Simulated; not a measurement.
The numbers below are computed, except where a source is named.
Valence configurations of the hassium ion Hs3+ (all share [Rn]). Code: a radial shooting solver on a logarithmic mesh with Libxc functionals. Model: Dirac Kohn-Sham, BLYP, spin-unpolarised, spherical densities, point nucleus; open shells fill j = l - 1/2 first. Energies are relative to 5f14 6d4 7s1; eigenvalues in eV.

| valence | E (eV) | e(5f5/2) | e(5f7/2) | e(6d3/2) | e(6d5/2) | e(7p1/2) |
|---|---|---|---|---|---|---|
| 5f14 6d4 7s1 | 0.000 | -75.184 | -70.689 | -34.732 | - | - |
| 5f14 6d2 7s1 7p2 | 20.962 | -82.405 | -77.891 | -39.681 | - | -27.992 |
| 5f14 6d3.5 7s1 7p0.5 | 4.792 | -76.972 | -72.473 | -35.971 | - | -26.091 |
| 5f14 6d1 7s2 7p2 | 24.650 | -85.077 | -80.554 | -41.372 | - | -28.765 |
| 5f14 6d3.5 7s1.5 | 0.867 | -76.450 | -71.952 | -35.556 | - | - |
| 5f14 6d3 7s2 | 1.894 | -77.737 | -73.235 | -36.389 | - | - |
| 5f14 6d4.5 7s0.5 | 0.487 | -74.165 | -69.672 | -34.046 | -31.649 | - |
| 5f14 6d3 7s1 7p1 | 9.881 | -78.774 | -74.270 | -37.210 | - | -26.733 |
| 5f13 6d4 7s2 | 40.950 | -83.925 | -79.293 | -38.016 | - | - |
| 5f13.5 6d4 7s1.5 | 19.615 | -79.523 | -74.960 | -36.361 | - | - |

NIST lists [Rn] 5f14 6d4 7s1 as the ground configuration; this level of theory agrees among the configurations tried. The energies are those of spherical spin-averaged densities, not of single terms.

Time and hardware: 10 timed runs behind this took 0.23 to 0.27 s of wall time each (median 0.25 s), on one thread (processor not recorded).
